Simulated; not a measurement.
Reaction (redistribution): `O[SiH2]OC[SiH3]` + `BB(C)F` → `CB(F)[SiH2]O` + `BOC[SiH3]`

Calculated with an electronic-structure code (gas phase, PBE0-D4/def2-TZVP geometries, no zero-point term in ΔE). CCSD(T)/CBS is the MP2 limit (def2-TZVPP, def2-QZVPP) plus CCSD(T) − MP2 in def2-TZVPP, frozen cores. One conformer a species, not always the lowest.

```tsv
species	SCS-MP2/def2-TZVPP energy (Eh)
`O[SiH2]OC[SiH3]`	-771.20952
`BB(C)F`	-190.31572
`CB(F)[SiH2]O`	-530.37715
`BOC[SiH3]`	-431.16046
```

(1) Work out ΔE.

Largest T1 diagnostic among the species: 0.014.

## Answers

(1) ΔE = (-530.37715) + (-431.16046) − (-771.20952) − (-190.31572) = -0.01237 Eh = -0.34 eV. CCSD(T)/CBS gives -0.36 eV.

In def2-TZVPP, CCSD(T) changes the Hartree–Fock value by −0.19 eV (the triples alone add −0.04 eV) and MP2 changes it by −0.16 eV. From PBE to PBE0 (25 % exact exchange), in def2-TZVPP and without D4, ΔE moves by +0.09 eV.

Wall times of runs on species here: CCSD(T)/def2-TZVPP single point (4 runs), 40 s to 7.7 min each. They ran on 2 to 4 threads of various AMD EPYC and Arm Neoverse processors. Shared hosts; development build.
